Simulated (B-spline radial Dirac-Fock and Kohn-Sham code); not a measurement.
# Auger decay of the 3s hole in Es⁷⁺

System: the Es⁷⁺ ion, configuration [Rn] 5f6.

Input of the calculation (task.json; shells as n, l, electrons):

```json
{"items": [{
  "Z": 99,
  "q": 7,
  "cfg": [[1, 0, 2], [2, 0, 2], [2, 1, 6], [3, 0, 2], [3, 1, 6], [3, 2, 10], [4, 0, 2], [4, 1, 6], [4, 2, 10], [4, 3, 14], [5, 0, 2], [5, 1, 6], [5, 2, 10], [5, 3, 6], [6, 0, 2], [6, 1, 6]],
  "A": 252,
  "rrms": 5.8505,
  "do": ["binding", "quiet", "decay"],
  "holes": ["K", "L1", "L2", "L3", "M1", "M2", "M3", "M4", "M5", "N1", "N2", "N3", "N4", "N5", "N6", "N7"]
}]}
```

Command: `python xray_run.py task.json out`

Level of theory: a relativistic independent-particle model: LDA orbitals of the hole state, radiative multipoles to third order, Auger rates from the Coulomb interaction with a continuum orbital, Dirac-Fock energies; a radial finite-basis atomic code. Kinetic energies are configuration averages from the vacuum level; the two-hole energies are estimated from single-hole states.

```tsv
transition	kinetic energy (eV)	width (meV)	share (%)
M1-M2O3	3.39	414	2.1
M1-M2O5	143.8	310	1.6
M1-M3N3	201.3	628	3.2
M1-M4N1	294.8	552	2.8
M1-M5N1	543.4	742	3.7
M1-M3N5	570.3	533	2.7
M1-M3N6	973.4	4320	21.8
M1-M3N7	992.1	5120	25.8
M1-M5N5	1469.0	327	1.6
M1-M5N7	1891.4	377	1.9
```

Coster-Kronig rates are the weakest part of this model and often come out 1.5 to 2.5 times too large. The listed channels hold 67 % of the non-radiative rate. Summed by principal shells, of 19.8 eV in all: MMN 74.2 %, MMO 14.3 %, MNN 6.7 %, MMP 2.3 %, MNO 2.1 %, MNP 0.3 %.
